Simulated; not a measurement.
Geometry (Å), basis def2-TZVP:
```xyz
2

Ta     0.00000     0.00000    -0.13333
C      0.00000     0.00000     1.62217
```

Output of a run of the program:

```
Functional definition: wB97X-V
integrals: 0.03 GiB planned
541 factors; their error is unknown
integrals: 0.07 GiB planned
126 factors; integrals over basis functions are off by at most 1.7e-5 eV
mean field: 0.34 GiB planned
mean field evaluation 1: about -2560.9341 eV, gradient 6.2e1 eV
mean field evaluation 2: about -2471.0515 eV, gradient 1.3e2 eV
mean field evaluation 4: about -2579.5896 eV, gradient 4.2e0 eV
mean field evaluation 8: about -2579.6864 eV, gradient 2.5e-1 eV
mean field evaluation 16: about -2579.8811 eV, gradient 5.1e0 eV
mean field evaluation 32: about -2580.1051 eV, gradient 1.4e-5 eV
mean field -2580.10506104 eV, -94.8171121350 hartree, gradient 1.3e-5 eV, S^2 0.943727; 5 other end points of the search recorded, 0 dependent functions left out
the calculation of the forces begins
reference -2580.10505958 eV, -94.8171120815 hartree; 10, 9 occupied and 61, 62 virtual orbitals, 541 factors
relax step   1: F+E_penalty+E_count = -2580.10506104 eV  Δ(F+E_penalty+E_count) = +0.000e0 eV  max|allowed force component| = 9.006e-1 eV/Å  Δτ_max = 0.0000 Å  (200 SCF iters, accepted)
these checks for a lower state are left out or cut short: starts, cluster_reference, orbital_swaps, neighbouring_geometries, increment
integrals: 0.03 GiB planned
541 factors; their error is unknown
integrals: 0.07 GiB planned
126 factors; integrals over basis functions are off by at most 1.7e-5 eV
mean field: 0.34 GiB planned
mean field evaluation 64: about -2580.1158 eV, gradient 2.2e-4 eV
mean field -2580.11581625 eV, -94.8175073819 hartree, gradient 3.3e-6 eV, S^2 0.913912; 0 other end points of the search recorded, 0 dependent functions left out
the calculation of the forces begins
reference -2580.11581480 eV, -94.8175073285 hartree; 10, 9 occupied and 61, 62 virtual orbitals, 541 factors
relax step   2: F+E_penalty+E_count = -2580.11581625 eV  Δ(F+E_penalty+E_count) = -1.076e-2 eV  max|allowed force component| = 3.176e-1 eV/Å  Δτ_max = 0.0088 Å  (83 SCF iters, accepted)
these checks for a lower state are left out or cut short: starts, cluster_reference, orbital_swaps, neighbouring_geometries, increment
integrals: 0.03 GiB planned
541 factors; their error is unknown
integrals: 0.07 GiB planned
126 factors; integrals over basis functions are off by at most 1.7e-5 eV
mean field: 0.34 GiB planned
mean field -2580.11731407 eV, -94.8175624257 hartree, gradient 5.4e-7 eV, S^2 0.895477; 0 other end points of the search recorded, 0 dependent functions left out
the calculation of the forces begins
reference -2580.11731262 eV, -94.8175623726 hartree; 10, 9 occupied and 61, 62 virtual orbitals, 541 factors
relax step   3: F+E_penalty+E_count = -2580.11731407 eV  Δ(F+E_penalty+E_count) = -1.498e-3 eV  max|allowed force component| = 3.866e-3 eV/Å  Δτ_max = 0.0047 Å  (142 SCF iters, accepted)
these checks for a lower state are left out or cut short: starts, cluster_reference, orbital_swaps, neighbouring_geometries, increment
integrals: 0.03 GiB planned
541 factors; their error is unknown
integrals: 0.07 GiB planned
126 factors; integrals over basis functions are off by at most 1.7e-5 eV
mean field: 0.34 GiB planned
mean field evaluation 96: about -2580.1173 eV, gradient 5.1e-7 eV
mean field -2580.11731429 eV, -94.8175624338 hartree, gradient 7.9e-7 eV, S^2 0.895240; 0 other end points of the search recorded, 0 dependent functions left out
the calculation of the forces begins
reference -2580.11731284 eV, -94.8175623807 hartree; 10, 9 occupied and 61, 62 virtual orbitals, 541 factors
relax step   4: F+E_penalty+E_count = -2580.11731429 eV  Δ(F+E_penalty+E_count) = -2.205e-7 eV  max|allowed force component| = 4.345e-5 eV/Å  Δτ_max = 0.0001 Å  (122 SCF iters, accepted)
integrals: 0.03 GiB planned
541 factors; their error is unknown
integrals: 0.07 GiB planned
126 factors; integrals over basis functions are off by at most 1.7e-5 eV
mean field: 0.34 GiB planned
mean field evaluation 128: about -2579.9780 eV, gradient 1.8e0 eV
mean field -2580.11731429 eV, -94.8175624338 hartree, gradient 7.9e-7 eV, S^2 0.895240; 7 other end points of the search recorded, 0 dependent functions left out
the calculation of the forces begins
reference -2580.11731284 eV, -94.8175623807 hartree; 10, 9 occupied and 61, 62 virtual orbitals, 541 factors
Total energy: -2580.11731284 eV, -94.8175623807 hartree
Atom 0 at    -0.000000     0.000000    -0.119812 Å, force     0.000000     0.000000     0.000043 eV/Å
Atom 1 at     0.000000    -0.000000     1.608654 Å, force    -0.000000     0.000000    -0.000043 eV/Å
Dipole moment:    -0.000000     0.000000    -0.748786 e Å
```

Question: Write an input that produces this run.

Answer: This is not unique; one that fits is 
Input:
```yaml
crystal:
  periodic: [false, false, false]
  atoms:
    - {symbol: Ta, position_ang: [-0.00000000, -0.00000000, -0.13332908]}
    - {symbol: C, position_ang: [0.00000000, 0.00000000, 1.62217045]}
basis:
  gaussian:
    orbitals: def2-TZVP
hamiltonian:
  xc: {name: wB97X-V}
magnetization: {spin_polarized: true, initial_magnetization: 1}
relax: {f_tol: 0.003, max_steps: 100}
```

The determinant is spin-contaminated: <S^2> is 0.90 against 0.75 for a pure state.
